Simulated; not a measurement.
System: SiH3Te, charge 0, doublet. SiH3Te (SMILES [SiH3][Te], doublet).
B3LYP-D3(BJ)/def2-TZVP minimum from the program:
```
Si
H 1 1.4798
H 1 1.4798 2 109.25
H 1 1.4821 2 109.65 3 120.19
Te 1 2.5045 2 111.38 3 -123.47
```
Charge 0, spin multiplicity 2.

Property: atomisation energy (electronic, to ground-state atoms), in kJ/mol. Radicals and triplets start from unrestricted determinants; spin-orbit coupling is neglected. Cores are frozen in correlated methods (noble-gas shells, and filled d and f shells in the p block). Past Kr the def2 sets carry scalar-relativistic core potentials. CBS(X,Y): correlation extrapolated as X^-3, Hartree-Fock from the larger set. A bracket is a step between two methods taken in the basis named. For partners of very few electrons the exact lower level stands in for a higher one. Spin-orbit terms, left out, reach several kcal/mol for Br and I, and more for heavier atoms.

CCSD(T)/CBS(def2-TZVPP,def2-QZVPP) + [CCSDT(Q) - CCSD(T)]/def2-TZVPP gives 1229.6 kJ/mol.

Q: How far off this value is PBE/def2-TZVPD, in which direction, and how far these levels: B3LYP/def2-TZVPD, PBE0/def2-TZVPD, wB97M-V/def2-TZVPD, B2PLYP/def2-TZVPD, CCSD(T)/CBS(def2-TZVPP,def2-QZVPP)?

A: PBE gives 1206.6 kJ/mol, 23.0 kJ/mol below it. Differences of the others: B3LYP/def2-TZVPD -13.9; PBE0/def2-TZVPD -23.9; wB97M-V/def2-TZVPD -5.0; B2PLYP/def2-TZVPD -29.5; CCSD(T)/CBS(def2-TZVPP,def2-QZVPP) -0.7 kJ/mol.
